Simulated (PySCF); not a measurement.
## Substituent chemical shifts

Parent skeleton `[CH3:1][SiH:2]([PH2:3])[SiH2:4][O:5][SiH3:6]`; one hydrogen on atom 4 is replaced by X. Hydrogens on one atom are averaged.

[PySCF 2.14: GIAO PBE0/pcSseg-1 shieldings; geometry: GFN2-xTB; non-relativistic Hamiltonian; in vacuum; averaged over atoms made equivalent by symmetry, fast rotation or ring inversion; a single conformation]

Referencing at the same level of theory: $^{13}$C (186.93 ppm), $^{29}$Si (349.16 ppm), $^{1}$H (31.72 ppm) vs TMS; $^{31}$P (318.38 ppm) vs H3PO4; H2O for $^{17}$O (336.08 ppm).

Task: Give δ (ppm) for X = PH2, CHO, COCH3, OCH3, OH, C2H5, ethynyl, vinyl, OSiH3.

Result: 
```tsv
X	SMILES	C1	Si2	P3	Si4	O5	Si6	H(C1)	H(Si2)	H(P3)
PH2	C[Si@@H](P)[Si@H](P)O[SiH3]	-4.5	-48.5	-301.5	-0.3	4.2	-40.8	0.47	4.95	0.96
CHO	C[Si@@H](P)[Si@H](C=O)O[SiH3]	-5.2	-57.0	-300.1	-38.3	-0.5	-36.9	0.31	4.67	1.38
COCH3	CC(=O)[Si@@H](O[SiH3])[Si@H](C)P	-5.1	-57.6	-302.0	-42.5	11.2	-40.2	0.41	4.24	1.01
OCH3	CO[Si@@H](O[SiH3])[Si@@H](C)P	-1.5	-64.3	-292.6	-18.6	48.6	-41.4	0.25	4.37	0.93
OH	C[Si@@H](P)[Si@@H](O)O[SiH3]	-5.2	-66.1	-303.9	-20.6	56.5	-46.4	0.41	4.25	0.85
C2H5	CC[Si@@H](O[SiH3])[Si@@H](C)P	-4.7	-59.8	-303.6	-4.5	9.9	-43.8	0.34	4.24	1.12
ethynyl	C#C[Si@@H](O[SiH3])[Si@@H](C)P	-4.0	-60.9	-302.7	-38.0	10.0	-42.8	0.48	4.66	1.10
vinyl	C=C[Si@@H](O[SiH3])[Si@H](C)P	-4.2	-55.9	-295.5	-15.0	3.4	-42.9	0.31	4.83	1.14
OSiH3	C[Si@H](P)[SiH](O[SiH3])O[SiH3]	-5.1	-64.6	-305.0	-24.3	50.9	-42.9	0.40	4.25	0.89
```

Task: Which position responds most, and to which substituents?

Result: O5: from -0.5 ppm with CHO to 56.5 ppm with OH.

Experimental scales use liquid or dissolved standards, which lie at an offset from isolated H3PO4 and H2O (liquid H2O: subtract about 36 ppm).

Timing: 9 timed runs behind this (PBE0/pcSseg-1 NMR shielding; inputs of 18 to 23 atoms) needed 44 s to 4.2 min of wall time each (median 2.1 min), on one thread of various Arm Neoverse and Intel Xeon processors. The hosts were shared, so the times are rough.
